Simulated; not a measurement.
Born–Oppenheimer molecular dynamics of Cl$_{2}$H$_{3}$NSi (7 atoms, charge 0, multiplicity 1). It starts from a relaxed structure.

These are results of RKS CAM-B3LYP/STO-3G, not measurements.

- ensemble: NVE (velocity Verlet)
- time step: 0.5 fs
- steps asked: 150
- starting velocities drawn for: 2000 K
- masses: H 2.014 u
- seed: 716550

First frame:

```xyz
7
Properties=species:S:1:pos:R:3
Si -0.014 0.067 -0.017
H 0.223 0.190 1.399
Cl 1.820 -0.217 -1.004
N -0.823 1.430 -0.581
H -1.108 1.570 -1.559
H -1.052 2.226 0.027
Cl -1.111 -1.684 -0.394
```

**Question.** What does the run give?

**Answer.** The run went to its last step.

* steps done: 150
* time covered: 75 fs
* mean temperature over the second half: 1049 K
* spread of the potential energy over the second half: 23.4 meV per atom
* mean potential energy of the second half above the start: 88.6 meV per atom

The conserved energy stayed within 1.7 meV per atom of its start (net change 0.87 meV per atom), so the integration is sound. Over the second half the temperature averaged 0.52 of the 2000 K drawn at the start: a run that starts near a minimum puts about half its kinetic energy into the potential. A run of 0.075 ps of so small a system gives no equilibrium averages. Limits of this set-up: minimal basis.

**Question.** What happens to the structure?

**Answer.** The same pairs are bonded in the first frame and the last. Pairs count as bonded within 1.25 times the sum of covalent radii (0.12 Å more for H–H). The details hang on the random start.

**Question.** How do temperature and energy run in time?

**Answer.** 
```tsv
time (fs)	T (K)	potential energy less start (eV)	conserved less start (meV/atom)
0	2000	0.000	0.00
2.5	1033	0.637	1.69
5	1602	0.260	0.30
7.5	1111	0.582	1.06
10	1081	0.602	1.09
12.5	1382	0.401	0.23
15	743	0.823	1.49
17.5	1396	0.393	0.32
20	585	0.923	1.23
22.5	704	0.845	1.04
25	1152	0.550	0.25
27.5	369	1.065	1.61
30	1125	0.568	0.31
32.5	671	0.867	1.14
35	801	0.782	1.03
37.5	1362	0.416	0.46
40	932	0.701	1.54
42.5	1630	0.240	0.08
45	856	0.748	1.25
47.5	922	0.703	0.99
50	1388	0.398	0.36
52.5	986	0.666	1.43
55	1349	0.423	0.38
57.5	866	0.740	1.09
60	1182	0.535	0.80
62.5	1104	0.584	0.68
65	1009	0.647	0.93
67.5	1032	0.632	0.83
70	792	0.786	0.80
72.5	692	0.852	0.95
75	579	0.924	0.87
```

The run took 5.9 min on 1 thread of Intel(R) Xeon(R) Platinum 8259CL CPU @ 2.50GHz (Skylake/Cascade Lake), with other jobs on the host, peak memory 0.12 GiB.
